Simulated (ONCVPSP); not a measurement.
# An odd input for ONCVPSP 4.0.1 (mercury (Hg))

Command:

```bash
oncvpsp.x < Hg.dat > Hg.out
```

Input:

```
# ATOM AND REFERENCE CONFIGURATION
# atsym  z   nc   nv     iexc    psfile
  Hg 80.00   10    4        0      upf
#
#   n    l    f
    1    0    2.00
    2    0    2.00
    2    1    6.00
    3    0    2.00
    3    1    6.00
    3    2   10.00
    4    0    2.00
    4    1    6.00
    4    2   10.00
    4    3   14.00
    5    0    2.00
    5    1    6.00
    5    2   10.00
    6    0    1.00
#
# PSEUDOPOTENTIAL AND OPTIMIZATION
# lmax
    3
#
#   l,   rc,      ep,       ncon, nbas, qcut
    0    1.45    0.00    3    6    9.90
    1    1.30    0.00    4    8    8.40
    2    1.30    0.00    4    8    6.60
    3    1.60    0.13    4    8    6.50
#
# LOCAL POTENTIAL
# lloc, lpopt,  rc(5),   dvloc0
    4    5    0.95    2.00
#
# VANDERBILT-KLEINMAN-BYLANDER PROJECTORs
# l, nproj, debl
    0    2    1.00
    1    1    3.50
    2    2    3.40
    3    2    1.50
#
# MODEL CORE CHARGE
# icmod, fcfact, rcfact
    3    1.75    1.50
#
# LOG DERIVATIVE ANALYSIS
# epsh1, epsh2, depsh
   -6.00    5.00    0.04
#
# OUTPUT GRID
# rlmax, drl
    6.00    0.01
#
# TEST CONFIGURATIONS
# ncnf
    4
# nvcnf
#   n    l    f
    4
    5    0    2.00
    5    1    6.00
    5    2   10.00
    6    0    2.00
#
    4
    5    0    2.00
    5    1    6.00
    5    2   10.00
    6    0    0.00
#
    4
    5    0    2.00
    5    1    6.00
    5    2    9.00
    6    0    0.00
#
    4
    5    0    2.00
    5    1    6.00
    5    2   10.00
    6    0    1.50
#
```

This is an input that runs to its end, with one change: iexc set to 0. The unchanged file is no sound one. Note: no bound ghost flagged; GHOST(+) flagged for s at 67.2 eV.

How does the run end?

The program refuses the input: "test_data: must have iexc <=4, iexc /= 0.".

```
ONCVPSP  (Optimized Norm-Conservinng Vanderbilt PSeudopotential)
scalar-relativistic version 4.0.1

test_data: must have iexc <=4, iexc /= 0.
  negative values for libxc
ERROR: test_data found   1 ERROR; stopping
```
